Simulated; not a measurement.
C₄H₁₂S₂Zn₂, singlet: a relaxation.

in.yaml

```yaml
crystal:
  periodic: [false, false, false]
  atoms:
    - {symbol: Zn, position_ang: [-0.202643, 0.595171, 0.709912]}
    - {symbol: C, position_ang: [-0.359359, 1.938013, -1.076341]}
    - {symbol: C, position_ang: [-0.623219, 1.080031, -2.308240]}
    - {symbol: C, position_ang: [-1.214141, -0.448873, 2.012552]}
    - {symbol: C, position_ang: [-0.232327, -1.258014, 2.855363]}
    - {symbol: H, position_ang: [0.621300, 1.506987, -0.519920]}
    - {symbol: S, position_ang: [2.157806, 0.749482, 0.296901]}
    - {symbol: Zn, position_ang: [2.359819, -0.843406, -1.098117]}
    - {symbol: S, position_ang: [2.542965, -2.451829, -2.550314]}
    - {symbol: H, position_ang: [0.185878, 2.853787, -1.321139]}
    - {symbol: H, position_ang: [-1.329946, 2.306622, -0.643037]}
    - {symbol: H, position_ang: [0.298589, 0.585753, -2.622708]}
    - {symbol: H, position_ang: [-1.370508, 0.297825, -2.139547]}
    - {symbol: H, position_ang: [-0.976154, 1.675684, -3.156789]}
    - {symbol: H, position_ang: [-1.809305, 0.220265, 2.639103]}
    - {symbol: H, position_ang: [-1.921016, -1.103786, 1.498258]}
    - {symbol: H, position_ang: [0.474854, -0.615915, 3.386007]}
    - {symbol: H, position_ang: [-0.752983, -1.862545, 3.605575]}
    - {symbol: H, position_ang: [0.366820, -1.940054, 2.246349]}
    - {symbol: H, position_ang: [1.783671, -3.285099, -1.814166]}
basis:
  gaussian: {orbitals: def2-TZVP}
hamiltonian: {xc: pbe0, dispersion: d4}
relax: {f_tol: 0.005, max_steps: 200}
```

Run by:

```bash
dft run in.yaml --threads 4 --pin off --events-out ev --progress --plain --max-ram 66560MiB --backend cuda --devices 0, --max-vram 37GiB
```

The run's output:

```
Functional definition: PBE0
  name "PBE0"
  cite "Adamo & Barone, J. Chem. Phys. 110, 6158 (1999) doi:10.1063/1.478522"
  cite "Perdew, Burke & Ernzerhof, Phys. Rev. Lett. 77, 3865 (1996) doi:10.1103/PhysRevLett.77.3865"
  parent pbe
  parameter a = 0.25
  parameter kappa = 0.804
  parameter beta = 0.06672455060314922
  exchange = (1 - a)*pbe_x(kappa = kappa, mu = beta*pi^2/3) + a*exact_x
  correlation = pbe_c(beta = beta)
2872 factors; their error is unknown
mean field evaluation 1: about -122812.3824 eV, gradient 9.9e1 eV
mean field evaluation 2: about -122792.5653 eV, gradient 1.6e2 eV
mean field evaluation 4: about -122831.3542 eV, gradient 8.6e0 eV
mean field evaluation 8: about -122831.4462 eV, gradient 3.4e-1 eV
mean field evaluation 16: about -122831.6318 eV, gradient 6.3e-3 eV
mean field -122831.63182216 eV, -4513.9792111941 hartree, gradient 2.5e-5 eV, S^2 0.000000; 0 other end points of the search recorded, 0 dependent functions left out
the calculation of the forces begins
reference -122831.63186892 eV, -4513.9792129124 hartree; 64, 64 occupied and 302, 302 virtual orbitals, 2872 factors
relax step   1: F+E_penalty+E_count = -122832.10513691 eV  Δ(F+E_penalty+E_count) = +0.000e0 eV  max|allowed force component| = 1.268e0 eV/Å  Δτ_max = 0.0000 Å  (33 SCF iters, accepted)
relax step   2: F+E_penalty+E_count = -122832.54596187 eV  Δ(F+E_penalty+E_count) = -4.408e-1 eV  max|allowed force component| = 1.542e0 eV/Å  Δτ_max = 0.1929 Å  (33 SCF iters, accepted)
relax step   3: F+E_penalty+E_count = -122833.05090787 eV  Δ(F+E_penalty+E_count) = -5.049e-1 eV  max|allowed force component| = 6.522e-1 eV/Å  Δτ_max = 0.1943 Å  (34 SCF iters, accepted)
relax step   4: F+E_penalty+E_count = -122833.26135954 eV  Δ(F+E_penalty+E_count) = -2.105e-1 eV  max|allowed force component| = 2.669e-1 eV/Å  Δτ_max = 0.1948 Å  (32 SCF iters, accepted)
relax step   5: F+E_penalty+E_count = -122833.38626701 eV  Δ(F+E_penalty+E_count) = -1.249e-1 eV  max|allowed force component| = 5.031e-1 eV/Å  Δτ_max = 0.1950 Å  (32 SCF iters, accepted)
relax step   6: F+E_penalty+E_count = -122833.51453507 eV  Δ(F+E_penalty+E_count) = -1.283e-1 eV  max|allowed force component| = 4.121e-1 eV/Å  Δτ_max = 0.1941 Å  (33 SCF iters, accepted)
relax step   7: F+E_penalty+E_count = -122833.59499957 eV  Δ(F+E_penalty+E_count) = -8.046e-2 eV  max|allowed force component| = 2.914e-1 eV/Å  Δτ_max = 0.1999 Å  (33 SCF iters, accepted)
relax step   8: F+E_penalty+E_count = -122833.65203585 eV  Δ(F+E_penalty+E_count) = -5.704e-2 eV  max|allowed force component| = 3.515e-1 eV/Å  Δτ_max = 0.1904 Å  (31 SCF iters, accepted)
relax step   9: F+E_penalty+E_count = -122833.67285489 eV  Δ(F+E_penalty+E_count) = -2.082e-2 eV  max|allowed force component| = 3.578e-1 eV/Å  Δτ_max = 0.1545 Å  (33 SCF iters, accepted)
relax step  10: F+E_penalty+E_count = -122833.69186676 eV  Δ(F+E_penalty+E_count) = -1.901e-2 eV  max|allowed force component| = 2.555e-1 eV/Å  Δτ_max = 0.1225 Å  (33 SCF iters, accepted)
relax step  11: F+E_penalty+E_count = -122833.71125898 eV  Δ(F+E_penalty+E_count) = -1.939e-2 eV  max|allowed force component| = 5.902e-2 eV/Å  Δτ_max = 0.1999 Å  (33 SCF iters, accepted)
relax step  12: F+E_penalty+E_count = -122833.71685846 eV  Δ(F+E_penalty+E_count) = -5.599e-3 eV  max|allowed force component| = 3.912e-1 eV/Å  Δτ_max = 0.1942 Å  (33 SCF iters, accepted)
relax step  13: F+E_penalty+E_count = -122833.72405126 eV  Δ(F+E_penalty+E_count) = -7.193e-3 eV  max|allowed force component| = 1.858e-1 eV/Å  Δτ_max = 0.0659 Å  (33 SCF iters, accepted)
relax step  14: F+E_penalty+E_count = -122833.72941990 eV  Δ(F+E_penalty+E_count) = -5.369e-3 eV  max|allowed force component| = 1.884e-1 eV/Å  Δτ_max = 0.1987 Å  (33 SCF iters, accepted)
relax step  15: F+E_penalty+E_count = -122833.73081880 eV  Δ(F+E_penalty+E_count) = -1.399e-3 eV  max|allowed force component| = 2.020e-1 eV/Å  Δτ_max = 0.1524 Å  (32 SCF iters, accepted)
relax step  16: F+E_penalty+E_count = -122833.74179050 eV  Δ(F+E_penalty+E_count) = -1.097e-2 eV  max|allowed force component| = 4.338e-2 eV/Å  Δτ_max = 0.0953 Å  (32 SCF iters, accepted)
relax step  17: F+E_penalty+E_count = -122833.74196221 eV  Δ(F+E_penalty+E_count) = -1.717e-4 eV  max|allowed force component| = 3.325e-1 eV/Å  Δτ_max = 0.1490 Å  (33 SCF iters, accepted)
relax step  18: F+E_penalty+E_count = -122833.74640319 eV  Δ(F+E_penalty+E_count) = -4.441e-3 eV  max|allowed force component| = 9.461e-2 eV/Å  Δτ_max = 0.0354 Å  (35 SCF iters, accepted)
relax step  19: F+E_penalty+E_count = -122833.74947273 eV  Δ(F+E_penalty+E_count) = -3.070e-3 eV  max|allowed force component| = 4.055e-2 eV/Å  Δτ_max = 0.1146 Å  (33 SCF iters, accepted)
relax step  20: F+E_penalty+E_count = -122833.75139006 eV  Δ(F+E_penalty+E_count) = -1.917e-3 eV  max|allowed force component| = 1.000e-1 eV/Å  Δτ_max = 0.1956 Å  (33 SCF iters, accepted)
relax step  21: F+E_penalty+E_count = -122833.75277238 eV  Δ(F+E_penalty+E_count) = -1.382e-3 eV  max|allowed force component| = 6.219e-2 eV/Å  Δτ_max = 0.0855 Å  (34 SCF iters, accepted)
relax step  22: F+E_penalty+E_count = -122833.75362082 eV  Δ(F+E_penalty+E_count) = -8.484e-4 eV  max|allowed force component| = 3.112e-2 eV/Å  Δτ_max = 0.0604 Å  (33 SCF iters, accepted)
relax step  23: F+E_penalty+E_count = -122833.75430291 eV  Δ(F+E_penalty+E_count) = -6.821e-4 eV  max|allowed force component| = 2.641e-2 eV/Å  Δτ_max = 0.1090 Å  (32 SCF iters, accepted)
relax step  24: F+E_penalty+E_count = -122833.75448644 eV  Δ(F+E_penalty+E_count) = -1.835e-4 eV  max|allowed force component| = 4.068e-2 eV/Å  Δτ_max = 0.0992 Å  (33 SCF iters, accepted)
relax step  25: F+E_penalty+E_count = -122833.75459560 eV  Δ(F+E_penalty+E_count) = -1.092e-4 eV  max|allowed force component| = 3.462e-2 eV/Å  Δτ_max = 0.0152 Å  (34 SCF iters, accepted)
relax step  26: F+E_penalty+E_count = -122833.75464831 eV  Δ(F+E_penalty+E_count) = -5.271e-5 eV  max|allowed force component| = 1.577e-2 eV/Å  Δτ_max = 0.0042 Å  (34 SCF iters, accepted)
relax step  27: F+E_penalty+E_count = -122833.75469405 eV  Δ(F+E_penalty+E_count) = -4.574e-5 eV  max|allowed force component| = 5.510e-3 eV/Å  Δτ_max = 0.0143 Å  (34 SCF iters, accepted)
relax step  28: F+E_penalty+E_count = -122833.75471911 eV  Δ(F+E_penalty+E_count) = -2.506e-5 eV  max|allowed force component| = 1.125e-2 eV/Å  Δτ_max = 0.0166 Å  (34 SCF iters, accepted)
relax step  29: F+E_penalty+E_count = -122833.75474429 eV  Δ(F+E_penalty+E_count) = -2.518e-5 eV  max|allowed force component| = 1.064e-2 eV/Å  Δτ_max = 0.0203 Å  (34 SCF iters, accepted)
relax step  30: F+E_penalty+E_count = -122833.75476147 eV  Δ(F+E_penalty+E_count) = -1.718e-5 eV  max|allowed force component| = 5.355e-3 eV/Å  Δτ_max = 0.0133 Å  (34 SCF iters, accepted)
relax step  31: F+E_penalty+E_count = -122833.75477571 eV  Δ(F+E_penalty+E_count) = -1.424e-5 eV  max|allowed force component| = 4.636e-3 eV/Å  Δτ_max = 0.0098 Å  (34 SCF iters, accepted)
relax step  32: F+E_penalty+E_count = -122833.75478445 eV  Δ(F+E_penalty+E_count) = -8.737e-6 eV  max|allowed force component| = 3.659e-3 eV/Å  Δτ_max = 0.0078 Å  (34 SCF iters, accepted)
relax step  33: F+E_penalty+E_count = -122833.75478626 eV  Δ(F+E_penalty+E_count) = -1.816e-6 eV  max|allowed force component| = 3.550e-3 eV/Å  Δτ_max = 0.0053 Å  (34 SCF iters, accepted)
Total energy: -122833.75483338 eV, -4514.0572304175 hartree
Atom 0 at     0.963490    -0.016018     1.233039 Å, force    -0.001350    -0.001142    -0.001714 eV/Å
Atom 1 at    -0.493075     2.000275    -1.214005 Å, force    -0.001288     0.000637     0.001174 eV/Å
Atom 2 at    -0.558914     0.733511    -2.047344 Å, force    -0.000263    -0.001729     0.000692 eV/Å
Atom 3 at    -0.804011    -0.164887     2.039028 Å, force    -0.000479     0.000026    -0.000010 eV/Å
Atom 4 at    -0.936231    -1.200521     3.152218 Å, force     0.000338    -0.000501     0.000274 eV/Å
Atom 5 at     0.501025     2.144171    -0.781101 Å, force    -0.000030     0.000513    -0.000468 eV/Å
Atom 6 at     2.951803     0.178626     0.376784 Å, force     0.001734     0.000939     0.000405 eV/Å
Atom 7 at     2.490564    -0.885304    -1.430183 Å, force    -0.002349     0.000147     0.001446 eV/Å
Atom 8 at     2.052797    -1.967401    -3.256837 Å, force     0.003550    -0.002494     0.000508 eV/Å
Atom 9 at    -0.710669     2.882371    -1.820268 Å, force     0.001066    -0.000665     0.000410 eV/Å
Atom 10 at    -1.217364     1.978567    -0.395877 Å, force     0.000482    -0.000119    -0.000844 eV/Å
Atom 11 at     0.180127     0.742698    -2.853004 Å, force    -0.000050     0.000417    -0.000322 eV/Å
Atom 12 at    -0.383669    -0.163702    -1.443367 Å, force    -0.000335     0.001081    -0.000483 eV/Å
Atom 13 at    -1.539609     0.605625    -2.510828 Å, force     0.000545    -0.000053    -0.000211 eV/Å
Atom 14 at    -1.073822     0.830534     2.407210 Å, force     0.000040    -0.001016    -0.000258 eV/Å
Atom 15 at    -1.506352    -0.383950     1.227618 Å, force     0.001646     0.000296     0.000868 eV/Å
Atom 16 at    -0.267429    -0.988256     3.990144 Å, force    -0.000938    -0.000287    -0.000819 eV/Å
Atom 17 at    -1.954609    -1.229712     3.554171 Å, force     0.000847     0.000117    -0.000028 eV/Å
Atom 18 at    -0.701123    -2.209098     2.802810 Å, force    -0.000329     0.001567     0.000572 eV/Å
Atom 19 at     3.007170    -2.887431    -3.030505 Å, force    -0.002837     0.002267    -0.001192 eV/Å
Dipole moment:    -0.241678     0.005898     0.209590 e Å

[the SCF lines of later steps are left out]
```

The lines “mean field evaluation” count trial sets of orbitals through the whole run, from several starts and some on an approximate energy, so they need not fall steadily or lie above the final value.

Time: 110 s of wall clock on 4 CPU threads of an AMD EPYC 7R13 and a share of one NVIDIA H100; the host was shared. Peak host memory: 1.2 GiB.
